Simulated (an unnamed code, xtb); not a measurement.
# Ligand exchange: C2H6O + CH8OSi2 → CH6OSi + C2H8OSi

Species: C2H6O (dimethyl ether) `COC`, singlet; CH8OSi2 `CO[SiH2][SiH3]`, singlet; CH6OSi `CO[SiH3]`, singlet; C2H8OSi `CO[SiH2]C`, singlet. The partners trade CH3 for SiH3: O–CH3 and Si–SiH3 bonds give way to O–SiH3 and Si–CH3.

Shapes, held fixed at every level: PBE0-D4/def2-TZVP. Flexible molecules stand in one conformer, not always the lowest. Programs: unnamed code, xtb 6.7.1. The zero-point and thermal change to 298 K, harmonic and unscaled (PBE0-D4/def2-TZVP), is -1.7 kJ/mol.

**Question.** Estimate ΔH(298 K) of this reaction.

**Answer.** The highest level, CCSD(T)/CBS estimate, gives ΔH(298 K) = -179.1 kJ/mol; the levels span -180.8 to -89.0. GFN0-xTB strays far from the other rows. The column of differences is taken from that level and isn't an error. No measured value is set beside it here. The CBS estimate extrapolates MP2 from def2-TZVPP and def2-QZVPP and adds CCSD(T) − MP2 in the triple-zeta set, cores frozen. Core time is wall time times threads, on shared x86 and Arm servers, and rough.

| level | kind | ΔH(298 K) (kJ/mol) | less CCSD(T)/CBS estimate | core time (sum over the molecules) |
| --- | --- | --- | --- | --- |
| GFN0-xTB | semi-empirical | -89.0 | +90.1 | – |
| r2SCAN-D4/def2-TZVPP | meta-GGA | -172.0 | +7.1 | 46 s |
| B3LYP-D4/def2-TZVPP | global hybrid | -171.7 | +7.4 | 49 s |
| BHLYP-D4/def2-TZVPP | global hybrid | -180.4 | -1.3 | 33 s |
| r2SCAN0-D4/def2-TZVPP | global hybrid | -175.6 | +3.5 | 47 s |
| wB97M-V/def2-TZVPP | range-separated hybrid | -180.8 | -1.7 | 1.8 min |
| wB97X-V/def2-TZVPP | range-separated hybrid | -170.2 | +8.9 | 80 s |
| CCSD/def2-TZVPP | coupled cluster or CI | -177.4 | +1.7 | – |
| CCSD(T)/CBS estimate | coupled cluster or CI | -179.1 | 0.0 | 16 min |

Run times: PBE0-D4/def2-TZVP vibrational analysis in the unnamed code (4 runs, 9 to 12 atoms), 36 s to 2.9 min each on 2 to 4 threads. The times give a sense of scale. Some hosts were shared, and the unnamed code was a development build.
